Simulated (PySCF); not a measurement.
C2H8B3N3.
Z-matrix (Å and degrees, PBE0-D3(BJ)/def2-SVP geometry), rows numbered from 1:
```
C 
C   1  1.3355
N   2  1.4097  1  128.11
B   3  1.4402  2  117.88  1  -170.52
N   4  1.4220  3  119.31  2   178.79
B   5  1.4246  4  122.79  3     0.59
N   6  1.4260  5  116.44  4     0.17
B   7  1.4222  6  123.47  5     0.00
H   1  1.0909  2  123.13  3     0.04
H   1  1.0908  2  119.01  3  -179.85
H   2  1.0946  1  119.13  3  -179.18
H   4  1.2087  3  119.79  2    -1.14
H   5  1.0113  4  118.20  3  -179.75
H   6  1.2082  5  121.82  4   179.90
H   7  1.0115  6  118.70  5   178.96
H   8  1.2050  3  121.44  2     1.99
```

Computed with PySCF at PBE0/pcSseg-1 and B3LYP/def2-SVPD, non-relativistic, on one gas-phase PBE0-D3(BJ)/def2-SVP geometry that isn't relaxed in the solvent. The solvent is an IEF-PCM continuum (Bondi radii, 1.10 Å for H, scaled by 1.2). Only the electrostatic response of the medium enters.

Gas phase at PBE0/pcSseg-1: HOMO -6.63 eV, LUMO -0.35 eV, dipole 1.08 D.

**Question.** What does the continuum do to the energy, the frontier levels and the dipole at PBE0/pcSseg-1 in chloroform?

**Answer.** 
```tsv
solvent	ε	E(solvent) − E(gas) (kJ/mol)	polarisation term (kJ/mol)	distortion of the solute (kJ/mol)	HOMO (eV)	LUMO (eV)	dipole (D)
chloroform	4.711	-10.78	-11.52	0.74	-6.69	-0.36	1.32
```

The polarisation term is half the interaction of the solute with the surface charges that it induces; the rest is the cost of distorting the solute's density. The sum is the electrostatic part of solvation alone.

**Question.** Which radius a makes the point-dipole formula ΔE = −[(ε − 1)/(2ε + 1)]·μ²/a³ give the value in chloroform, with the gas-phase dipole?

**Answer.** μ = 0.425 au and |ΔE| = 0.00411 Eh give a = 1.32 Å; the farthest nucleus lies 3.86 Å from the centroid of the nuclei, so such a sphere wouldn't even hold the nuclei. The formula assumes a rigid point dipole at the centre of a sphere.

**Question.** Which Hirshfeld charges (PBE0/pcSseg-1) respond most in chloroform (means over atoms taken as equivalent)?

**Answer.** 
| atoms | environment | gas (e) | solvent (e) | change |
| --- | --- | --- | --- | --- |
| H13/H15 | N–H hydrogen | +0.137 | +0.145 | +0.008 |
| C1 | terminal =CH2 carbon | -0.132 | -0.140 | -0.008 |
| H11 | vinylic hydrogen | +0.047 | +0.051 | +0.004 |
| C2 | vinylic carbon bearing nitrogen | +0.007 | +0.004 | -0.003 |
| B4/B8 | three-coordinate boron | +0.167 | +0.164 | -0.003 |
| N3 | boron-bound nitrogen | -0.149 | -0.152 | -0.003 |
| H10 | vinylic hydrogen | +0.045 | +0.046 | +0.001 |
| H14 | B–H hydrogen | -0.065 | -0.067 | -0.002 |

**Question.** Which Mayer bond orders change most in chloroform?

**Answer.** 
```json
{"bond": "N7–B8", "length (Å)": "1.422", "gas": "1.191", "solvent": "1.205", "change": "+0.014"}
{"bond": "B4–N5", "length (Å)": "1.422", "gas": "1.187", "solvent": "1.200", "change": "+0.013"}
{"bond": "N5–H13", "length (Å)": "1.011", "gas": "0.918", "solvent": "0.908", "change": "-0.010"}
{"bond": "N7–H15", "length (Å)": "1.011", "gas": "0.918", "solvent": "0.909", "change": "-0.009"}
{"bond": "C1–C2", "length (Å)": "1.336", "gas": "1.953", "solvent": "1.948", "change": "-0.005"}
{"bond": "N3–B4", "length (Å)": "1.440", "gas": "1.085", "solvent": "1.080", "change": "-0.005"}
{"bond": "N5–B6", "length (Å)": "1.425", "gas": "1.153", "solvent": "1.157", "change": "+0.004"}
{"bond": "B6–N7", "length (Å)": "1.426", "gas": "1.151", "solvent": "1.155", "change": "+0.004"}
```

Gas phase at B3LYP/def2-SVPD: HOMO -6.44 eV, LUMO -0.66 eV, dipole 1.08 D.

**Question.** What does the continuum do to the energy, the frontier levels and the dipole at B3LYP/def2-SVPD in chloroform?

**Answer.** 
```csv
solvent,ε,E(solvent) − E(gas) (kJ/mol),polarisation term (kJ/mol),distortion of the solute (kJ/mol),HOMO (eV),LUMO (eV),dipole (D)
chloroform,4.711,-9.75,-10.51,0.76,-6.46,-0.64,1.35
```

**Question.** How does the static polarisability (B3LYP/def2-SVPD, frozen core, with the continuum's full static response) change?

**Answer.** 
| medium | isotropic (au) | principal values (au) | ⟨r²⟩ of the electrons (bohr²) |
| --- | --- | --- | --- |
| gas | 88.8 | 56.0, 88.4, 122.0 | 1004.3 |
| chloroform | 109.7 | 68.8, 110.0, 150.2 | 1003.9 |

The isotropic value in chloroform is 1.23 times the gas-phase one; no cavity-field correction is applied. ⟨r²⟩ is taken about the centre of nuclear charge.

Wall time of the runs with 16 atoms in the input: PBE0/pcSseg-1 NMR shielding (2 runs), 18 to 23 s each; TDDFT B3LYP/def2-SVPD (2 runs), 27 to 68 s each. They ran on one thread of Arm Neoverse V2. This isn't a like-for-like benchmark. The hosts were shared with other jobs.
